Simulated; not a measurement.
Results of a calculation; reference values are marked as such.
C2+, configuration [He] 2s2 (the NIST ground configuration).

Code: a radial shooting solver on a logarithmic mesh with Libxc functionals. Model: non-relativistic Kohn-Sham, B86b exchange with PBE correlation, spin-polarised, spherical densities, point nucleus.

Energy parts (hartree):
total: -36.49819
kinetic: 36.41328
electron-nucleus: -80.55417
Hartree: 12.04238
exchange-correlation: -4.39969

Orbitals (lengths in bohr, moments of r in powers of bohr; <r^-3> diverges for s and p1/2):
orbital  occ.  eigenvalue (hartree)  <r^-3>     <r>
1s          2             -11.34657       -  0.2702
2s          2              -1.48545       -   1.361

The highest occupied level is 2s at -40.421 eV. Virial ratio -V/T = 2.00233. Summed over all electrons, <r^2> = 4.562 bohr^2, which gives a Langevin (diamagnetic) susceptibility term of -3.61 x 10^-6 cm^3/mol. For comparison, the ionisation energy in NIST's Atomic Spectra Database is 47.888 eV (measured). In exact Kohn-Sham theory the highest level is minus the ionisation energy, but local and semilocal functionals leave it too shallow, through self-interaction and a potential that decays too fast; potentials with the right tail come closer. The electron density at the nucleus is 130.9 e/bohr^3. The density falls to 0.001 e/bohr^3 at r = 2.79 bohr.

Time and hardware: the calculation behind this needed 0.05 s of wall time on one thread (processor not recorded).
